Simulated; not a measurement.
Results of a calculation; reference values are marked as such.
Np, configuration [Rn] 5f(up 2, down 2) 7s2 6d(up 0.5, down 0.5) (fractional occupations, a model configuration). Code: a radial shooting solver on a logarithmic mesh with Libxc functionals. Model: scalar-relativistic Kohn-Sham, PBE, spin-polarised, spherical densities, point nucleus.

Normalised radial functions P(r) = r R(r), r in bohr:

```
   r/bohr * 6p (the largest magnitude, 0.837, reaches the edge; | marks zero)
 0.002269                             *
 0.003125                             *
 0.004304                             |*
 0.005927                             |*
 0.008162                             | *
  0.01124                             |  *
  0.01548                             |   *
  0.02132                             |    *
  0.02936                             |    *
  0.04043                             |   *
  0.05568                             |*
  0.07667                         *   |
   0.1064                      *      |
   0.1466                         *   |
   0.2019                             |     *
    0.278                             |         *
   0.3828                             *
   0.5272               *             |
    0.726                  *          |
   0.9998                             |         *
    1.377                             |                          *
    1.896                             |                         *
    2.611                             |             *
    3.596                             |    *
    4.952                             |*
    6.819                             *
    9.391                             *
    12.93                             *
```

6p: eigenvalue -23.993 eV, 4 radial nodes at r = 0.0586, 0.167, 0.383, 0.867 bohr, <r> = 1.78 bohr, 90 % of the charge inside 2.57 bohr.

Timing: the run behind this needed 0.57 s of wall time on one thread (processor not recorded).
